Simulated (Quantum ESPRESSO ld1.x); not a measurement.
The mendelevium ion Md81+, 20 electrons, occupied as [Ar] 3d2.

Method: Dirac Kohn-Sham, relativistic LDA (MacDonald-Vosko exchange, VWN5 correlation), spin-unpolarised, spherical densities, point nucleus; open shells fill j = l - 1/2 first; computed with ld1.x of Quantum ESPRESSO 7.5.

Energy parts (eV):
total: -749415
kinetic: 1030481
electron-nucleus: -1845878
Hartree: 71241
exchange-correlation: -5259

Orbitals (lengths in bohr, moments of r in powers of bohr; r(max) is where P^2 peaks):
orbital,occ.,eigenvalue (eV),r(max),<r^2>
1s1/2,2,-152267.392,0.006787,0.0001998
2s1/2,2,-35180.811,0.04184,0.002861
2p1/2,2,-34298.005,0.02901,0.001929
2p3/2,4,-28161.822,0.03905,0.003045
3s1/2,2,-13621.381,0.1158,0.01715
3p1/2,2,-13285.030,0.1062,0.01508
3p3/2,4,-11655.266,0.1242,0.01989
3d3/2,2,-11244.357,0.09350,0.01430
3d5/2,0,-10913.718,0.09810,0.01551

The highest occupied level is 3d3/2 at -11244.4 eV. Summed over all electrons, <r^2> = 0.1948 bohr^2, which gives a Langevin (diamagnetic) susceptibility term of -0.154 x 10^-6 cm^3/mol.

Run on one thread of a shared host, so times are rough (Intel(R) Xeon(R) Processor @ 2.60GHz): 0.62 s of CPU time, 0.65 s wall, 22 iterations on 2153 mesh points.
